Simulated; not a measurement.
Reaction (redistribution): `F/C=N/[SiH3]` + `[OH][In]([OH])[OH]` → `O[SiH2]/N=C/F` + `[OH][InH][OH]`

Program: an electronic-structure code. Geometries: PBE0-D4/def2-TZVP. ΔE: electronic, gas phase. CBS: MP2 limit from def2 TZ/QZ plus the TZ coupled-cluster correction, frozen cores. Double bonds are as drawn, so ΔE can hold a change between cis and trans. DFT in def2-TZVPP. B3LYP here is the variant with VWN-RPA as its local correlation; programs differ in this. HSE06 is defined as in plane-wave codes. Elements past krypton have def2 core potentials. For In outer-core shells are correlated without core-valence functions, which leaves a few kJ/mol of doubt a bond. One conformer a species, not always the lowest.

```json
{"level": "r2SCAN-D4", "ΔE (kJ/mol)": "-91.9", "difference from CCSD(T)/CBS": "-6.7"}
{"level": "HSE06-D4", "ΔE (kJ/mol)": "-90.4", "difference from CCSD(T)/CBS": "-5.2"}
{"level": "CAM-B3LYP-D4", "ΔE (kJ/mol)": "-94.6", "difference from CCSD(T)/CBS": "-9.4"}
{"level": "r2SCAN", "ΔE (kJ/mol)": "-91.7", "difference from CCSD(T)/CBS": "-6.5"}
{"level": "B3LYP", "ΔE (kJ/mol)": "-88.9", "difference from CCSD(T)/CBS": "-3.7"}
{"level": "r2SCANh", "ΔE (kJ/mol)": "-94.3", "difference from CCSD(T)/CBS": "-9.1"}
{"level": "BHLYP", "ΔE (kJ/mol)": "-97.1", "difference from CCSD(T)/CBS": "-11.9"}
{"level": "LC-ωPBE", "ΔE (kJ/mol)": "-89.2", "difference from CCSD(T)/CBS": "-4.0"}
{"level": "CCSD/def2-TZVPP", "ΔE (kJ/mol)": "-90.5", "difference from CCSD(T)/CBS": "-5.3"}
{"level": "MP2/def2-QZVPP", "ΔE (kJ/mol)": "-85.9", "difference from CCSD(T)/CBS": "-0.7"}
{"level": "CCSD(T)/CBS", "ΔE (kJ/mol)": "-85.2", "difference from CCSD(T)/CBS": "0"}
```

Largest T1 diagnostic among the species: 0.017.

From BLYP to BHLYP (50 % exact exchange), in def2-TZVPP and without D4, ΔE moves by −16.6 kJ/mol. At CCSD(T), def2-SVP lies +13.9 kJ/mol from the extrapolated value and def2-TZVPP −2.2 kJ/mol. Leaving LDA and LC-ωPBE aside and taking each functional with its dispersion term where it has one, the values, not all of them listed here, spread over 17.7 kJ/mol, from r2SCAN0-D4 to revPBE-D4. LDA lies −17.3 kJ/mol from PBE without D4.

CCSD(T)/CBS has its own doubt, a few kJ/mol and more with outer-core shells, so smaller differences from it don't rank the levels.

Wall times of runs on species here (6 to 9 atoms): revPBE-D4/def2-TZVPP single point (4 runs), 1.4 to 3.3 s each; PBE0-D4/def2-TZVPP single point (4 runs), 1.7 to 4 s each; CCSD(T)/def2-SVP single point (4 runs), 1.9 to 8 s each; r2SCAN0-D4/def2-TZVPP single point (4 runs), 3 to 6.5 s each; MP2/def2-QZVPP single point (2 runs), 11 to 25 s each; PBE0-D4/def2-TZVP vibrational analysis (4 runs), 64 s to 4.6 min each. They ran on 2 threads of AMD EPYC 9R14 or Arm Neoverse V1 (where recorded). Some hosts were shared, so the times are rough. The program was a development build.
